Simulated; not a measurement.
A set of 12 reactions (redistribution), with CCSD(T)/CBS values in kJ/mol:

```json
{"reaction": "`[F][Zr]([F])([Cl])[Cl]` + `[OH][SnH2][SH]` → `[F][Zr]([SH])([Cl])[Cl]` + `[OH][SnH2][F]`", "ΔE": "84.1"}
{"reaction": "`O[SiH](O)N[SiH](F)F` + `O[SiH](Cl)Cl` → `F[SiH](F)Cl` + `O[SiH](O)N[SiH](O)Cl`", "ΔE": "-0.6"}
{"reaction": "`NB(N)S` + `C[O][Al]([F])[Cl]` → `COB(N)N` + `[F][Al]([SH])[Cl]`", "ΔE": "-33.1"}
{"reaction": "`FB(F)B(F)F` + `O=C=N[SiH2]O` → `O=C=NB(F)F` + `O[SiH2]B(F)F`", "ΔE": "10.9"}
{"reaction": "`[CH3][Al]1[CH2][SnH2]1` + `C=N[SiH2]Cl` → `[CH2]1[AlH][SnH2]1` + `C=N[SiH](C)Cl`", "ΔE": "-3.2"}
{"reaction": "`[F][SnH]([F])[SiH3]` + `FC(F)(F)OBCl` → `[F][SnH]([F])[O]C(F)(F)F` + `[SiH3]BCl`", "ΔE": "143.0"}
{"reaction": "`O[Si]([SiH3])([SiH3])Cl` + `BC(C)C` → `B[Si](O)([SiH3])Cl` + `CC(C)[SiH3]`", "ΔE": "37.4"}
{"reaction": "`[CH3][Al]([NH2])[SiH2]F` + `[OH][Ti]([OH])([F])[F]` → `[CH3][Al]([OH])[SiH2]F` + `[NH2][Ti]([OH])([F])[F]`", "ΔE": "6.5"}
{"reaction": "`FB(F)B(F)F` + `C#[C][AlH2]` → `C#CB(F)F` + `F[B](F)[AlH2]`", "ΔE": "25.6"}
{"reaction": "`FCO[SiH2][SeH]` + `C=[C]([SiH3])[GeH3]` → `FCO[SiH2][SiH3]` + `C=[C]([GeH3])[SeH]`", "ΔE": "117.3"}
{"reaction": "`C[O][SnH]([F])[O]C` + `[OH][In]([SH])[Br]` → `C[O][SnH]([SH])[O]C` + `[OH][In]([F])[Br]`", "ΔE": "37.7"}
{"reaction": "`[F][Zr]([F])([Cl])[Cl]` + `[O]=[Ta]([OH])([F])[Cl]` → `[F][Zr]([Cl])([Cl])[Cl]` + `[O]=[Ta]([OH])([F])[F]`", "ΔE": "-6.9"}
```

Calculated with an electronic-structure code (gas phase, PBE0-D4/def2-TZVP geometries, no zero-point term in ΔE). CCSD(T)/CBS adds triple-zeta CCSD(T) − MP2 to the extrapolated MP2 energy (def2 sets, frozen cores). This one scheme is used for every species. Functionals use def2-TZVPP. B3LYP here is the variant with VWN-RPA as its local correlation; programs differ in this. def2 core potentials past Kr. For Br, Ge, In, Se, Sn, Ta, Ti, Zr outer-core shells are correlated without core-valence functions, which leaves a few kJ/mol of doubt a bond. Scalar relativity is left out up to krypton. Each species was taken in one conformer, which may not be the lowest. Close contacts that the SMILES don't draw, and that count in the energies: Cl···B 2.33 Å in `B[Si](O)([SiH3])Cl`.

**Question.** Give the mean, mean absolute and largest difference (level minus CCSD(T)/CBS, kJ/mol) for: PBE-D4, r2SCAN-D4, PBE0-D4, B3LYP-D4, ωB97X-V, ωB97M-V, PBE, r2SCAN, PBE0, HF/def2-TZVPP, MP2/def2-TZVPP, SCS-MP2/def2-TZVPP, SCS-MP2/def2-QZVPP, CCSD/CBS(def2). (An estimate is asked.)

**Answer.** Computed: 
```csv
level,mean,mean absolute,largest
PBE-D4,-3.3,6.3,-17.8
r2SCAN-D4,-1.0,3.7,-10.3
PBE0-D4,-1.4,4.7,-11.2
B3LYP-D4,0.0,3.2,9.5
ωB97X-V,0.5,2.7,8.0
ωB97M-V,0.8,3.0,8.0
PBE,-2.3,6.5,-18.0
r2SCAN,-0.8,4.0,-10.3
PBE0,-0.6,5.0,11.9
HF/def2-TZVPP,5.7,7.2,27.9
MP2/def2-TZVPP,1.5,2.7,-5.8
SCS-MP2/def2-TZVPP,1.9,2.0,5.0
SCS-MP2/def2-QZVPP,2.0,2.0,4.7
CCSD/CBS(def2),1.3,1.5,5.5
```

The largest T1 diagnostic in the set is 0.024, for `[NH2][Ti]([OH])([F])[F]` (customary mark 0.02).

CCSD(T)/CBS is a level of theory with its own doubt, and the functionals carry their triple-zeta basis error, so these figures describe this set and don't rank the functionals.

Wall-clock times of runs on species here (5 to 14 atoms): PBE-D4/def2-TZVPP single point (46 runs), 0.75 to 8.5 s each on 2 to 4 threads, plus one NVIDIA H100 GPU for 5 of the runs; B3LYP-D4/def2-TZVPP single point (46 runs), 1.1 to 20 s each on 2 to 4 threads, plus one NVIDIA H100 GPU for 5 of the runs; B97M-V/def2-TZVPP single point (32 runs), 2 to 26 s each on 2 to 4 threads; MP2/def2-QZVPP single point (43 runs), 3.2 to 57 s each on 2 to 4 threads, plus one NVIDIA H100 GPU for 7 of the runs; PBE0-D4/def2-TZVP relaxation (46 runs), 5.5 s to 2.2 min each on 2 to 4 threads, plus one NVIDIA H100 GPU for 9 of the runs; PBE0-D4/def2-TZVP vibrational analysis (31 runs), 14 s to 5.3 min each on 2 to 4 threads, plus one NVIDIA H100 GPU for 2 of the runs. They ran on various AMD EPYC, Arm Neoverse and Intel Xeon processors (where recorded). Some hosts and some GPUs were shared with other jobs. The program was a development build.
